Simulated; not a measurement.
Effect of the nuclear size on the dubnium ion Db+, [Rn] 5f14 6d2 7s2. All-electron calculation, Dirac Kohn-Sham, PBE, spin-unpolarised, spherical densities, finite nucleus; open shells are shared between the two j in proportion to 2j + 1; Fermi nuclear charge, rms radius 5.96 fm. Program: a radial shooting solver on a logarithmic mesh with Libxc functionals. The rms radius is varied about that value; shifts are against it.

rms radius (fm)  total energy shift (eV)  density at nucleus (e/bohr^3)  1s1/2 shift (meV)  2s1/2 shift (meV)  6s1/2 shift (meV)  6p1/2 shift (meV)  7s1/2 shift (meV)  6d5/2 shift (meV)  7p1/2 (empty) shift (meV)
4.9348                              -425                      2.177e+07            -157000             -30600               -119              -5.40              -11.2               6.36                       1.92
5.3758                              -244                      2.036e+07             -90100             -17600              -68.2              -3.12              -6.45               3.66                       1.10
5.9599                                 0                      1.878e+07              0.000              0.000              0.000              0.000              0.000              0.000                      0.000
6.538                                247                      1.746e+07              91100              17800               68.9               3.20               6.51              -3.70                      -1.11
7.2949                               578                      1.602e+07             213000              41600                161               7.56               15.2              -8.65                      -2.59

Slopes of the eigenvalues against <r^2> in GHz/fm^2, as finite differences over the two radii next to the reference (eigenvalue slopes, not the field-shift constants of lines): 1s1/2 3160000, 2s1/2 618000, 6s1/2 2400, 6p1/2 111, 7s1/2 226, 6d5/2 -129, 7p1/2 (empty) -38.7.

Time and hardware: 5 timed runs behind this took 0.25 to 0.26 s of wall time each (median 0.25 s), on one thread (processor not recorded).
